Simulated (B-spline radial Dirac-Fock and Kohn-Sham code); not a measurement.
## Auger decay of the 4s hole in Lv

System: neutral livermorium, configuration [Rn] 5f14 6d10 7s2 7p4 (predicted ground configuration).

Input of the calculation (task.json; shells as n, l, electrons):

```json
{"items": [{
  "Z": 116,
  "q": 0,
  "cfg": [[1, 0, 2], [2, 0, 2], [2, 1, 6], [3, 0, 2], [3, 1, 6], [3, 2, 10], [4, 0, 2], [4, 1, 6], [4, 2, 10], [4, 3, 14], [5, 0, 2], [5, 1, 6], [5, 2, 10], [5, 3, 14], [6, 0, 2], [6, 1, 6], [6, 2, 10], [7, 0, 2], [7, 1, 4]],
  "A": 293,
  "rrms": 6.1226,
  "do": ["binding", "quiet", "decay"],
  "holes": ["K", "L1", "L2", "L3", "M1", "M2", "M3", "M4", "M5", "N1", "N2", "N3", "N4", "N5", "N6", "N7"]
}]}
```

Launch: `python xray_run.py task.json out`

These are calculated numbers from a radial atomic solver; the model is one-electron (LDA, Dirac) transition rates at Dirac-Fock energies. Kinetic energies are configuration averages from the vacuum level; the two-hole energies are estimated from single-hole states.

```tsv
transition	kinetic energy (eV)	width (meV)	share (%)
N1-N2O6	102.9	2170	13.0
N1-N2O7	111.6	2210	13.3
N1-N2P3	–	322	1.9
N1-N3O1	193.7	602	3.6
N1-N3O2	316.5	836	5.0
N1-N3O3	593.1	364	2.2
N1-N4O1	606.8	366	2.2
N1-N5O1	751.9	492	3.0
N1-N3O6	1036.4	353	2.1
N1-N3O7	1045.3	507	3.1
N1-N6N7	1061.6	345	2.1
N1-N7N7	1105.8	307	1.8
N1-N6O1	1293.9	441	2.7
N1-N7O1	1336.1	558	3.4
N1-N6O3	1693.3	412	2.5
N1-N7O3	1735.5	370	2.2
```

A dash stands for an energy that rests on an unreliable hole state.

Coster-Kronig rates are the weakest part of this model and often come out 1.5 to 2.5 times too large. The listed channels hold 64 % of the non-radiative rate. Summed by principal shells, of 16.6 eV in all: NNO 70.6 %, NNP 14.6 %, NNN 7.4 %, NOO 4.7 %, NOP 1.2 %, NNQ 1.2 %.
